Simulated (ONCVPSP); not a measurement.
## Ho: ONCV pseudisation with PBE, non-relativistic reference atom.

ONCVPSP 4.0.1 was run on this input:

```
# ATOM AND REFERENCE CONFIGURATION
# atsym  z   nc   nv     iexc    psfile
  Ho 67.00    9    4        4      upf
#
#   n    l    f
    1    0    2.00
    2    0    2.00
    2    1    6.00
    3    0    2.00
    3    1    6.00
    3    2   10.00
    4    0    2.00
    4    1    6.00
    4    2   10.00
    4    3   11.00
    5    0    2.00
    5    1    6.00
    6    0    0.50
#
# PSEUDOPOTENTIAL AND OPTIMIZATION
# lmax
    3
#
#   l,   rc,      ep,       ncon, nbas, qcut
    0    1.80    0.00    3    6    8.00
    1    2.25    0.00    4    7    7.50
    2    1.95    0.25    5    8    4.20
    3    0.70    0.00    4    8   24.50
#
# LOCAL POTENTIAL
# lloc, lpopt,  rc(5),   dvloc0
    4    5    0.70    4.00
#
# VANDERBILT-KLEINMAN-BYLANDER PROJECTORs
# l, nproj, debl
    0    2    0.40
    1    2    2.30
    2    2    2.30
    3    2    3.80
#
# MODEL CORE CHARGE
# icmod, fcfact, rcfact
    3    4.50    1.25
#
# LOG DERIVATIVE ANALYSIS
# epsh1, epsh2, depsh
   -3.00    5.00    0.02
#
# OUTPUT GRID
# rlmax, drl
    6.00    0.01
#
# TEST CONFIGURATIONS
# ncnf
    4
# nvcnf
#   n    l    f
    4
    4    3   11.00
    5    0    2.00
    5    1    6.00
    6    0    2.00
#
    4
    4    3   11.00
    5    0    2.00
    5    1    6.00
    6    0    1.00
#
    4
    4    3   11.00
    5    0    2.00
    5    1    6.00
    6    0    0.00
#
    5
    4    3   11.00
    5    0    2.00
    5    1    6.00
    6    0    0.00
    6    1    1.00
#
```

Command:

```bash
oncvpspnr.x < Ho.dat > Ho.out
```

The program printed (shortened: citation, most of the input echo, consistency checks and plot data are left out):

```
ONCVPSP  (Optimized Norm-Conservinng Vanderbilt PSeudopotential)
scalar-relativistic version 4.0.1

#   n    l    f        energy (Ha)
    1    0    2.00    -1.9039971E+03
    2    0    2.00    -3.0630294E+02
    2    1    6.00    -2.9214779E+02
    3    0    2.00    -6.8198577E+01
    3    1    6.00    -6.1816701E+01
    3    2   10.00    -4.9927254E+01
    4    0    2.00    -1.3382033E+01
    4    1    6.00    -1.0836774E+01
    4    2   10.00    -6.2707660E+00
    4    3   11.00    -6.2382912E-01
    5    0    2.00    -1.9381669E+00
    5    1    6.00    -1.2729393E+00
    6    0    0.50    -4.0251089E-01

Reference configufation results
  iterations    35
  all-electron total energy (Ha)   -1.20682629D+04

Begin loop to  construct optimized pseudo wave functions
and semi-local pseudopoentials for all angular momenta

Calculating optimized projector #   1

 for l=   0

    Fraction of norm inside rc  0.830253
    Optimizing pswf for qcut=   7.99 a_B^-1,  ecut=  31.95 Ha
    Residual kinetic energy error=  1.06D-07 Ha
 ERROR pspot:  first pseudo wave function has node,          program will stop
 ERROR pspot: try changing psp parameters for this l
```

oncvpspnr.x prints “scalar-relativistic version” in its banner although the run is non-relativistic.

The run stopped because the optimised pseudo-wave of the first projector has a node, so the radial equation cannot be inverted for a potential.

The run took about 0.26 s on one core of a shared server CPU.
